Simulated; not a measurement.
A set of 12 reactions (group exchange), with CCSD(T)/CBS values in kJ/mol:

| reaction | ΔE |
| --- | --- |
| `F[SiH]([SiH3])[CH2][AlH2]` + `B[Se]C` → `C[Se][BH][AlH2]` + `C[SiH](F)[SiH3]` | 37.4 |
| `[F][GeH2][GaH2]` + `C[SiH](C)C` → `C[Si](C)(C)[GaH2]` + `[F][GeH3]` | 27.1 |
| `N#[C][GeH]([F])[Cl]` + `FCF` → `N#CC(F)F` + `[F][GeH2][Cl]` | 56.2 |
| `[SiH3][SiH2][TeH]` + `NBO` → `NB(O)[TeH]` + `[SiH3][SiH3]` | 33.0 |
| `CC(C)[TeH]` + `FC1CO1` → `FC1([TeH])CO1` + `CCC` | 19.1 |
| `[NH2][Ti]([NH2])([NH2])[Cl]` + `CF` → `[NH2][Ti]([NH2])([NH2])[F]` + `CCl` | -32.0 |
| `B[Si](O)(F)OC` + `F[SiH]1CN1` → `C[C@@H]1N[Si@@H]1F` + `B[Si](O)(O)F` | -67.6 |
| `[SiH3]B(Cl)[SeH]` + `[SiH3]CS` → `SC[SiH2][SeH]` + `[SiH3]BCl` | 25.6 |
| `CCCCCCC` + `FBF` → `CCB(F)F` + `CCCCC` | -42.5 |
| `C[SiH](N)[SiH2]N` + `C=[Se]` → `N[SiH2]C=[Se]` + `C[SiH2]N` | -21.8 |
| `[OH][InH][ZnH]` + `CCCl` → `C[CH](Cl)[ZnH]` + `[OH][InH2]` | 100.3 |
| `CCCCCCC` + `C=C` → `C=CCCCCCC` + CH₄ | -17.7 |

Program: an electronic-structure code. Geometries: PBE0-D4/def2-TZVP. ΔE: electronic, gas phase. CCSD(T)/CBS is the MP2 limit (def2-TZVPP, def2-QZVPP) plus CCSD(T) − MP2 in def2-TZVPP, frozen cores. This one scheme is used for every species. DFT in def2-TZVPP. B3LYP here is the variant with VWN-RPA as its local correlation; programs differ in this. Elements past krypton have def2 core potentials. For Ga, Ge, In, Se, Te, Ti outer-core shells are correlated without core-valence functions, which leaves a few kJ/mol of doubt a bond. Scalar relativity is left out up to krypton. Each species was taken in one conformer, which may not be the lowest.

Q: Give the mean, mean absolute and largest difference (level minus CCSD(T)/CBS, kJ/mol) for: r2SCAN-D4, PBE0-D4, B3LYP-D4, ωB97M-V, B2PLYP, PBE, r2SCAN, MP2/def2-TZVPP, SCS-MP2/def2-TZVPP, CCSD/def2-TZVPP, CCSD(T)/def2-TZVPP, HF/def2-QZVPP, MP2/CBS(def2), CCSD/CBS(def2). (An estimate is asked.)

A: Computed: 
```csv
level,mean,mean absolute,largest
r2SCAN-D4,-2.2,4.3,-9.2
PBE0-D4,-0.9,3.4,-9.5
B3LYP-D4,-0.7,3.4,8.1
ωB97M-V,-1.3,3.9,6.9
B2PLYP,-0.5,3.0,5.7
PBE,-2.2,5.8,-14.3
r2SCAN,-2.3,4.4,-9.7
MP2/def2-TZVPP,0.1,3.9,-6.0
SCS-MP2/def2-TZVPP,0.2,2.2,-4.9
CCSD/def2-TZVPP,-0.3,2.1,-4.2
CCSD(T)/def2-TZVPP,-0.2,1.9,-5.2
HF/def2-QZVPP,1.0,8.4,20.4
MP2/CBS(def2),0.3,3.6,-7.9
CCSD/CBS(def2),-0.1,1.9,4.6
```

The largest T1 diagnostic in the set is 0.025, for `[NH2][Ti]([NH2])([NH2])[Cl]` (customary mark 0.02).

CCSD(T)/CBS is a level of theory with its own doubt, and the functionals carry their triple-zeta basis error, so these figures describe this set and don't rank the functionals.

Wall-clock times of runs on species here (4 to 24 atoms): PBE0-D4/def2-TZVPP single point (47 runs), 0.25 to 21 s each on 2 to 4 threads, plus one NVIDIA H100 GPU for 5 of the runs; B97M-V/def2-TZVPP single point (40 runs), 1 to 35 s each on 2 to 4 threads, plus one NVIDIA H100 GPU for 4 of the runs; MP2/def2-QZVPP single point (33 runs), 4.7 to 42 s each on 2 to 4 threads, plus one NVIDIA H100 GPU for 6 of the runs; PBE0-D4/def2-TZVP vibrational analysis (35 runs), 1.7 s to 4.1 min each on 2 to 4 threads. They ran on various AMD EPYC, Arm Neoverse and Intel Xeon processors (where recorded). Some hosts and some GPUs were shared, so the times are rough. The program was a development build.
